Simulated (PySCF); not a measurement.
## Where the electron goes

Species: C₅H₁₄GaN.
Cartesian coordinates in Å at the PBE0-D3(BJ)/def2-SVP level; atoms count from 1:
```
atom  x, y, z in Å
C1     2.1200    1.4918   -1.3001
N2     1.5319    0.7850   -0.1626
C3     2.5822    0.2798    0.7178
C4     0.5775    1.6416    0.5701
C5    -0.7311    1.7920   -0.1949
C6    -1.3227    0.4190   -0.5263
Ga7    0.2332   -0.7976   -0.8955
H8     2.7922    0.8163   -1.8451
H9     2.6891    2.3779   -0.9623
H10    1.3357    1.8145   -1.9958
H11    2.1325   -0.2894    1.5418
H12    3.2429   -0.3954    0.1568
H13    3.1880    1.1061    1.1339
H14    1.0485    2.6176    0.7968
H15    0.3754    1.1438    1.5321
H16   -1.4083    2.4200    0.4106
H17   -0.5508    2.3676   -1.1188
H18   -1.8865    0.0297    0.3377
H19   -2.0316    0.4864   -1.3652
H20    0.7661   -0.9841   -2.3757
H21    0.5369   -1.9496    0.1507
```

Computed, not measured: TDDFT CAM-B3LYP/def2-SVPD, vertical, gas phase, core orbitals frozen in the response (PySCF 2.14.0, density-fitted response routines). The CAM-B3LYP/def2-SVPD calculation is non-relativistic and has no spin–orbit coupling, an omission that weighs most on gallium.

Kohn–Sham orbitals with the atoms that hold most of them (Löwdin shares over 4%, at most four atoms; ? is withheld):

| orbital | ε (eV) | atoms |
| --- | --- | --- |
| LUMO+2 | 1.66 | Ga7 18%, C5 11%, H12 8%, H16 8% |
| LUMO+1 | 1.35 | Ga7 53%, H20 7%, H21 6%, C6 5% |
| LUMO | 0.93 | ? |
| HOMO | -8.11 | C6 39%, Ga7 22%, C5 9%, H20 6% |
| HOMO-1 | -8.64 | ? |
| HOMO-2 | -9.43 | N2 42%, Ga7 14%, H20 6%, C4 6% |
| HOMO-3 | -10.73 | C5 24%, C6 21%, H17 14%, H18 11% |

Which atoms hold the LUMO, and with what shares?

Ga7 (bonded to C, N and 2 H) 25%; C3 (bonded to N and 3 H) 8%; C1 (bonded to N and 3 H) 8%; H14 (bonded to C) 6%. By element: gallium 25%, carbon 16% or more, hydrogen 6% or more.

Give the leading atoms of the HOMO-1.

Ga7 (bonded to C, N and 2 H) 37%; H21 (bonded to Ga) 27%; H20 (bonded to Ga) 24%; C6 (bonded to C, Ga and 2 H) 4%. By element: hydrogen 51% or more, gallium 37%, carbon 4% or more.

The HOMO–LUMO gap is 9.04 eV. Where does the response calculation put the lowest singlet, and from which orbitals?

S1 is at 6.38 eV (f = 0.022), 2.66 eV below the gap, made of HOMO→LUMO+1 (49%), HOMO→LUMO (23%), HOMO→LUMO+2 (12%). Its leading pair isn't HOMO and LUMO; the energies of that pair differ by 9.46 eV. Without the coupling terms of the response equations the lowest excitation would equal the gap.

Next come S2 at 6.56 eV (f 0.0090), HOMO→LUMO (48%), HOMO→LUMO+1 (39%); S3 at 6.73 eV (f 0.0046), HOMO-1→LUMO+1 (67%), HOMO-1→LUMO+4 (13%), HOMO-1→LUMO (12%); S4 at 7.15 eV (f 0.104), HOMO-1→LUMO (70%), HOMO-1→LUMO+1 (18%); S5 at 7.28 eV (f 0.095), HOMO→LUMO+2 (58%), HOMO→LUMO (23%).

Löwdin shares depend on the basis, the more so with diffuse functions.

One conformer stands for the species.

The TDDFT CAM-B3LYP/def2-SVPD run behind this (21 atoms in its input) took 14 min on one thread (processor not recorded).
